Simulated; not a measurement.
The numbers below are computed, except where a source is named.
Kinetic energies: the exact non-interacting value of the Kohn-Sham orbitals and orbital-free approximations, in hartree. Species: Ne3+ [He] 2s2 2p3; Sn2+ [Kr] 4d10 5s2; Ag [Kr] 4d10 5s1. Level of theory: non-relativistic Kohn-Sham, exchange-only B88, spin-polarised, spherical densities, point nucleus (a radial shooting solver on a logarithmic mesh with Libxc functionals). Every spin shell is full or empty, so the densities are truly spherical. Functionals are evaluated on that one density, not self-consistently.

functional         Ne3+     Sn2+       Ag
exact           124.083  6022.20  5197.77
Thomas-Fermi     113.37   5703.7   4917.7
TF + vW/9        123.79   5981.8   5162.6
TF + vW/5        132.13   6204.3   5358.5
LC94             124.24   6026.7   5201.5
Perdew 92        123.81   5982.3   5163.1
Thakkar          124.23   5988.1   5169.4
PG1              167.22   6930.4   6000.7
DePristo-Kress   123.45   6016.9   5193.5
Ernzerhof        125.44   5998.5   5177.6

Cost: 3 timed runs behind this took 0.14 to 0.33 s of wall time each, on one thread (processor not recorded).
